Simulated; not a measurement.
Reactions of `BOCC`.

Calculated with an electronic-structure code (gas phase, PBE0-D4/def2-TZVP geometries, no zero-point term in ΔE). CBS: MP2 limit from def2 TZ/QZ plus the TZ coupled-cluster correction, frozen cores. This one scheme is used for every species. Open shells (•) are unrestricted, without spin–orbit coupling. Each species was taken in one conformer, which may not be the lowest.

**Question.** Order these by ΔE at CCSD(T)/CBS, lowest first. (Estimate.)
A. `BOCC` + H₂O → `BOCO` + CH₄
B. `BOCC` → `[BH2]`• + `CC[O]`•
C. `BOCC` + `N[SiH]([SiH3])S` → `BN[SiH]([SiH3])S` + `CCO`
D. `BOCC` → `CBCO`
E. `BOCC` + CH₃OH → `BOCCO` + CH₄
F. `BOCC` → `BCOC`

**Answer.** E (-0.15 eV), C (+0.07 eV), A (+0.23 eV), D (+1.16 eV), F (+2.10 eV), B (+6.45 eV).

Largest T1 diagnostic: 0.018, for `CC[O]`•.

Wall times of runs on species here: PBE0-D4/def2-TZVP vibrational analysis (11 runs), 0.8 s to 2.5 min each. They ran on 2 to 4 threads of various AMD EPYC, Arm Neoverse and Intel Xeon processors (where recorded). Some shared hosts; development build.
